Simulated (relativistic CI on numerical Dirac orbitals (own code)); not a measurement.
**Forbidden lines of Rg³²⁺**

These numbers are calculated, not measured: Dirac-Coulomb-Breit CI, KLI orbitals optimised for each configuration, model QED (radiative potential, 1s self-energy scaled to tabulated hydrogen-like ionisation energies up to Z = 110 and extrapolated), unscaled Slater integrals (own radial code, finite nucleus).

CI space (outside the closed core [Kr] 4d10 4f14): 5s2 5p6 5d10 5f, 5s2 5p6 5d10 6s, 5s2 5p6 5d10 6p, 5s2 5p6 5d10 5g, 5s2 5p6 5d9 5f2, 5s2 5p6 5d9 5f 6s, 5s2 5p6 5d10 6d, 5s2 5p6 5d9 5f 5g, 5s2 5p5 5d10 5f2, 5s2 5p6 5d10 7s, 5s2 5p6 5d10 6f, 5s2 5p6 5d9 5f 6p, 5s2 5p6 5d10 7p, 5s2 5p5 5d10 5f 5g, 5s2 5p6 5d10 6g, 5s 5p6 5d10 5f2, 5s2 5p6 5d10 7d, 5s2 5p5 5d10 5f 6s, 5s2 5p6 5d10 8s. Double excitations out of closed p, d and f shells are left out; levels of such configurations are missing from the list, as are those of other unlisted configurations, and high levels can miss mixing partners.

```
λ vac (nm)                         Lower                            Upper  Type   A (s⁻¹)  E lower (cm⁻¹)  E upper (cm⁻¹)
    5.4772   5s2 5p6 5d10 5f 2F°_5/2 [1]   5s2 5p6 5d9 5f 6s 2G°_7/2 [78]    E2  4.75e+07               0         1825738
    5.4892   5s2 5p6 5d10 5f 2F°_5/2 [1]   5s2 5p6 5d9 5f 6s 2F°_5/2 [76]    E2  4.47e+07               0         1821769
    5.4966   5s2 5p6 5d10 5f 2F°_5/2 [1]   5s2 5p6 5d9 5f 6s 4G°_9/2 [74]    E2  1.47e+07               0         1819306
    5.5251   5s2 5p6 5d10 5f 2F°_5/2 [1]   5s2 5p6 5d9 5f 6s 4F°_7/2 [73]    E2  2.23e+05               0         1809927
    5.5459   5s2 5p6 5d10 5f 2F°_5/2 [1]   5s2 5p6 5d9 5f 6s 2D°_3/2 [71]    E2  4.07e+07               0         1803139
    5.5658   5s2 5p6 5d10 5f 2F°_5/2 [1]   5s2 5p6 5d9 5f 6s 2H°_9/2 [68]    E2  3.43e+07               0         1796691
    5.5771   5s2 5p6 5d10 5f 2F°_5/2 [1]   5s2 5p6 5d9 5f 6s 4D°_5/2 [67]    E2  1.87e+06               0         1793041
    5.6271   5s2 5p6 5d10 5f 2F°_5/2 [1]   5s2 5p6 5d9 5f 6s 2P°_1/2 [62]    E2  4.50e+07               0         1777109
    5.6695   5s2 5p6 5d10 5f 2F°_5/2 [1]   5s2 5p6 5d9 5f 6s 4P°_3/2 [60]    E2  4.82e+06               0         1763825
    5.7027   5s2 5p6 5d10 5f 2F°_7/2 [2]   5s2 5p6 5d9 5f 6s 2F°_5/2 [76]    E2  1.42e+06           68225         1821769
    5.7374   5s2 5p6 5d10 5f 2F°_5/2 [1]   5s2 5p6 5d9 5f 6s 4P°_1/2 [54]    E2  4.88e+06               0         1742942
    5.7415   5s2 5p6 5d10 5f 2F°_7/2 [2]   5s2 5p6 5d9 5f 6s 4F°_7/2 [73]    E2  6.17e+04           68225         1809927
    5.7977   5s2 5p6 5d10 5f 2F°_7/2 [2]   5s2 5p6 5d9 5f 6s 4D°_5/2 [67]    E2  1.42e+05           68225         1793041
    5.7995   5s2 5p6 5d10 5f 2F°_7/2 [2]  5s2 5p6 5d9 5f 6s 4H°_11/2 [66]    E2  2.53e+05           68225         1792507
    5.8210   5s2 5p6 5d10 5f 2F°_7/2 [2]     5s2 5p6 5d9 5f2 2I_13/2 [63]    E3  9.43e+02           68225         1786131
    5.8976   5s2 5p6 5d10 5f 2F°_7/2 [2]   5s2 5p6 5d9 5f 6s 4P°_3/2 [60]    E2  9.35e+05           68225         1763825
    5.9380   5s2 5p6 5d10 5f 2F°_7/2 [2]     5s2 5p6 5d9 5f2 2H_11/2 [58]    M2  3.85e+04           68225         1752285
    6.0145   5s2 5p6 5d10 5f 2F°_7/2 [2]     5s2 5p6 5d9 5f2 2H_11/2 [50]    M2  3.26e+04           68225         1730879
    6.0493   5s2 5p6 5d10 5f 2F°_7/2 [2]     5s2 5p6 5d9 5f2 2H_11/2 [46]    M2  1.43e+04           68225         1721316
    6.1601   5s2 5p6 5d10 5f 2F°_7/2 [2]     5s2 5p6 5d9 5f2 4H_11/2 [37]    M2  2.66e+03           68225         1691571
    6.3327   5s2 5p6 5d10 5f 2F°_7/2 [2]     5s2 5p6 5d9 5f2 4H_11/2 [22]    M2  1.47e+03           68225         1647327
    37.543   5s2 5p6 5d9 5f2 2K_13/2 [9]     5s2 5p6 5d9 5f2 4K_11/2 [82]    M1  2.35e+05         1587175         1853533
    105.75  5s2 5p6 5d9 5f2 4H_11/2 [37]     5s2 5p6 5d9 5f2 2I_13/2 [63]    M1  5.29e+03         1691571         1786131
    120.71   5s2 5p6 5d9 5f2 2K_13/2 [9]     5s2 5p6 5d9 5f2 4I_13/2 [31]    M1  2.14e+03         1587175         1670022
    146.39  5s2 5p6 5d9 5f2 4K_15/2 [19]     5s2 5p6 5d9 5f2 4K_17/2 [41]    M1  4.31e+03         1639912         1708224
    146.57   5s2 5p6 5d10 5f 2F°_5/2 [1]      5s2 5p6 5d10 5f 2F°_7/2 [2]    M1  3.66e+03               0           68225
    148.13  5s2 5p6 5d9 5f2 4I_11/2 [12]     5s2 5p6 5d9 5f2 2H_11/2 [32]    M1  2.40e+03         1603632         1671141
    150.63  5s2 5p6 5d9 5f2 4I_11/2 [12]     5s2 5p6 5d9 5f2 4I_13/2 [31]    M1  3.75e+03         1603632         1670022
    183.21   5s2 5p6 5d9 5f2 4H_9/2 [10]     5s2 5p6 5d9 5f2 4H_11/2 [22]    M1  2.35e+03         1592745         1647327
    189.62   5s2 5p6 5d9 5f2 2K_13/2 [9]     5s2 5p6 5d9 5f2 4K_15/2 [19]    M1  3.38e+03         1587175         1639912
```

Terms are leading LS components. Brackets give the number of a level in order of energy, since labels repeat. The list gives strong lines, with weight on those to low levels, among the lowest 400 of 812 levels, so that lines to higher ones, which can be the strongest, are missing. Levels whose partners in the same complex of configurations lie outside the list can be far off, and so can their lines. Rates are taken at the computed energies, electric ones in the length gauge.

At this charge transitions that keep the count of f electrons are usually good to a few per cent. Terms inside the open d or f shell come out 10 to 20 % too wide with unscaled integrals. Levels that differ in their count of f electrons can be misplaced by several ten thousand cm⁻¹, since the correlation energy of f electrons is missing or only estimated; rates across such gaps can be off by orders of magnitude.

LS names give the leading component of a level, which can be under half, so a name can repeat, a term be missing and a line seem to break the LS rules.

Run time: the run behind this took 2 s on one thread of Arm Neoverse V2. The host was shared, so the time is rough.
